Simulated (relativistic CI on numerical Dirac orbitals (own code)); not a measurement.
Ds C: computed level list

Calculated at this level of theory: Dirac-Coulomb-Breit CI, orbitals from a KLI potential per configuration, model QED, unscaled Slater integrals (own radial code, finite nucleus).

Configuration list (outside the closed core [Ne]): 3s, 3p, 3d, 4s, 4p, 4d, 4f, 5s, 5p, 5d, 5f, 5g, 6s, 6p, 6d. Levels of other configurations are missing.

The lowest level is 3s 2S_1/2, with 100 % of that term; Hund's rules for 3s give 2S with J = 1/2, in agreement.

| No. | Configuration | Term | J | E (10³ cm⁻¹) | % | Next component (%) | Landé g | jj configuration (%) |
| --- | --- | --- | --- | --- | --- | --- | --- | --- |
| 1 | 3s | 2S | 1/2 | 0 | 100 |  | 1.951 | 3s (100) |
| 2 | 3p | 2P° | 1/2 | 2415 | 100 |  | 0.614 | 3p1/2 (100) |
| 3 | 3p | 2P° | 3/2 | 24837 | 100 |  | 1.299 | 3p3/2 (100) |
| 4 | 3d | 2D | 3/2 | 27295 | 100 |  | 0.765 | 3d3/2 (100) |
| 5 | 3d | 2D | 5/2 | 31467 | 100 |  | 1.169 | 3d5/2 (100) |
| 6 | 4s | 2S | 1/2 | 73029 | 100 |  | 1.975 | 4s (100) |
| 7 | 4p | 2P° | 1/2 | 73997 | 100 |  | 0.638 | 4p1/2 (100) |
| 8 | 4p | 2P° | 3/2 | 83128 | 100 |  | 1.315 | 4p3/2 (100) |
| 9 | 4d | 2D | 3/2 | 84055 | 100 |  | 0.780 | 4d3/2 (100) |
| 10 | 4d | 2D | 5/2 | 85859 | 100 |  | 1.183 | 4d5/2 (100) |
| 11 | 4f | 2F° | 5/2 | 86279 | 100 |  | 0.839 | 4f5/2 (100) |
| 12 | 4f | 2F° | 7/2 | 87075 | 100 |  | 1.126 | 4f7/2 (100) |
| 13 | 5s | 2S | 1/2 | 104850 | 100 |  | 1.985 | 5s (100) |
| 14 | 5p | 2P° | 1/2 | 105325 | 100 |  | 0.649 | 5p1/2 (100) |
| 15 | 5p | 2P° | 3/2 | 109878 | 100 |  | 1.322 | 5p3/2 (100) |
| 16 | 5d | 2D | 3/2 | 110330 | 100 |  | 0.787 | 5d3/2 (100) |
| 17 | 5d | 2D | 5/2 | 111259 | 100 |  | 1.189 | 5d5/2 (100) |
| 18 | 5f | 2F° | 5/2 | 111470 | 100 |  | 0.846 | 5f5/2 (100) |
| 19 | 5f | 2F° | 7/2 | 111881 | 100 |  | 1.132 | 5f7/2 (100) |
| 20 | 5g | 2G | 7/2 | 111908 | 100 |  | 0.878 | 5g7/2 (100) |
| 21 | 5g | 2G | 9/2 | 112148 | 100 |  | 1.101 | 5g9/2 (100) |
| 22 | 6s | 2S | 1/2 | 121434 | 100 |  | 1.991 | 6s (100) |
| 23 | 6p | 2P° | 1/2 | 121700 | 100 |  | 0.654 | 6p1/2 (100) |
| 24 | 6p | 2P° | 3/2 | 124283 | 100 |  | 1.326 | 6p3/2 (100) |
| 25 | 6d | 2D | 3/2 | 124537 | 100 |  | 0.791 | 6d3/2 (100) |
| 26 | 6d | 2D | 5/2 | 125075 | 100 |  | 1.193 | 6d5/2 (100) |

Energies count from the lowest computed level; ° marks odd parity. Filled j subshells are mostly left out of the jj labels.

The mean weight of the leading LS term, summed over parents, in these 26 levels is 100 %, and that of the leading jj configuration (from the same eigenvectors) 100 %.

At this charge energies of transitions that change n are usually good to better than 1 %, and those within a shell (Δn = 0) to a few per cent.

Time and hardware: the run behind this took 1.2 s of wall time on one thread (processor not recorded).
